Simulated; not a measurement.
Results of a calculation; reference values are marked as such.
Valence configurations of the bohrium ion Bh3+ (all share [Rn]). Level of theory: Dirac Kohn-Sham, PBEsol, spin-unpolarised, spherical densities, finite nucleus; open shells fill j = l - 1/2 first; Fermi nuclear charge, rms radius 5.97 fm (estimated from 0.836 A^(1/3) + 0.57 fm) (a radial shooting solver on a logarithmic mesh with Libxc functionals). Energies are relative to 5f14 6d4; eigenvalues in eV.

| valence | E (eV) | e(5f5/2) | e(5f7/2) | e(6d3/2) | e(6d5/2) | e(7p1/2) |
|---|---|---|---|---|---|---|
| 5f14 6d4 | 0.000 | -65.577 | -61.486 | -31.558 | - | - |
| 5f14 6d3.5 7s0.5 | 0.492 | -66.816 | -62.721 | -32.385 | - | - |
| 5f14 6d3.5 7p0.5 | 4.114 | -67.334 | -63.238 | -32.791 | - | -24.324 |
| 5f14 6d3 7p1 | 8.468 | -69.101 | -65.001 | -34.019 | - | -25.069 |
| 5f14 6d2 7p2 | 17.917 | -72.656 | -68.546 | -36.448 | - | -26.489 |
| 5f13 6d4 7s1 | 33.967 | -74.032 | -69.808 | -34.843 | - | - |
| 5f13 6d5 | 34.322 | -71.903 | -67.684 | -33.383 | -31.065 | - |
| 5f13 6d4 7p1 | 41.539 | -75.047 | -70.821 | -35.646 | - | -25.607 |
| 5f12 6d4 7s2 | 74.517 | -82.726 | -78.369 | -38.193 | - | - |
| 5f12 6d4 7p2 | 90.537 | -84.698 | -80.338 | -39.757 | - | -27.506 |

NIST lists [Rn] 5f14 6d4 as the ground configuration; this level of theory agrees among the configurations tried. The energies are those of spherical spin-averaged densities, not of single terms.

Run times: 10 timed runs behind this took 0.27 to 0.28 s of wall time each (median 0.28 s), on one thread (processor not recorded).
